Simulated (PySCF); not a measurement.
**SMILES [CH3][W-](<-[C-]#[O+])(<-[C-]#[O+])(<-[C-]#[O+])(<-[C-]#[O+])<-[C-]#[O+], [C₆H₃O₅W]-: shieldings with and without spin–orbit coupling**

Geometry:
```json
{"atom": "W1", "x (Å)": "0.008", "y (Å)": "-0.010", "z (Å)": "-0.461"}
{"atom": "C2", "x (Å)": "-0.027", "y (Å)": "0.008", "z (Å)": "1.894"}
{"atom": "H3", "x (Å)": "0.962", "y (Å)": "0.247", "z (Å)": "2.322"}
{"atom": "H4", "x (Å)": "-0.333", "y (Å)": "-0.968", "z (Å)": "2.309"}
{"atom": "H5", "x (Å)": "-0.736", "y (Å)": "0.760", "z (Å)": "2.280"}
{"atom": "C6", "x (Å)": "0.018", "y (Å)": "-0.008", "z (Å)": "-2.468"}
{"atom": "O7", "x (Å)": "0.022", "y (Å)": "-0.006", "z (Å)": "-3.632"}
{"atom": "C8", "x (Å)": "2.051", "y (Å)": "-0.006", "z (Å)": "-0.323"}
{"atom": "O9", "x (Å)": "3.199", "y (Å)": "-0.003", "z (Å)": "-0.200"}
{"atom": "C10", "x (Å)": "-2.037", "y (Å)": "-0.022", "z (Å)": "-0.334"}
{"atom": "O11", "x (Å)": "-3.186", "y (Å)": "-0.028", "z (Å)": "-0.220"}
{"atom": "C12", "x (Å)": "0.002", "y (Å)": "2.034", "z (Å)": "-0.329"}
{"atom": "O13", "x (Å)": "-0.001", "y (Å)": "3.184", "z (Å)": "-0.216"}
{"atom": "C14", "x (Å)": "0.014", "y (Å)": "-2.054", "z (Å)": "-0.343"}
{"atom": "O15", "x (Å)": "0.012", "y (Å)": "-3.204", "z (Å)": "-0.235"}
```

Total charge -1.

[PySCF integrals, density fitting: GIAO shieldings; PBE0/pcSseg-1 (x2c-TZVPall-2c with s functions decontracted on W), no solvent, Gaussian nuclear model, PBE0-D3(BJ)/def2-SVP geometry]

Equivalent atoms are averaged.

Isotropic shieldings, SFX2C-1e:
```csv
atoms,σ (ppm)
W1,4748
O7,-64.3
O9/O11/O13/O15,-72.1
C2,207.6
C6,-42.8
C8/C10/C12/C14,-44.2
H3/H4/H5,32.27
```

**Question.** What does spin–orbit coupling add to each value?

**Answer.** 
```
         atoms  place against the nearest atom past Zn  spin change  σ, full (ppm)
            W1                                  itself        +3550           8298
            O7                            2 bonds away         -3.7          -68.0
O9/O11/O13/O15                            2 bonds away         -1.9          -74.1
            C2                                  bonded        +12.6          220.3
            C6                                  bonded        +10.2          -32.6
C8/C10/C12/C14                                  bonded         +9.2          -35.0
      H3/H4/H5                            2 bonds away        -0.20          32.07
```

Spin change: spin–orbit X2C less spin-free X2C; at a heavy nucleus it also holds the spin-dependent field terms, which shield all compounds of the element alike (a few ppm at F already). Among H and C the largest spin change is at C2 (bonded): shielded by 12.6 ppm, so its chemical shift falls against a spin-free estimate.

**Question.** How much does spin–orbit coupling lower the total energy, and what happens to the HOMO–LUMO gap?

**Answer.** With screened-nuclear spin–orbit coupling the energy falls by 323.3 eV, nearly all of it in the cores of the heavy atoms; the gap goes from 4.55 to 4.46 eV.

Run times: of two timed runs behind this (inputs of 15 atoms), the shorter needed 4.7 min of wall time and the longer 17 min, on one thread of Intel Xeon 6975P-C. The hosts were shared with other jobs.
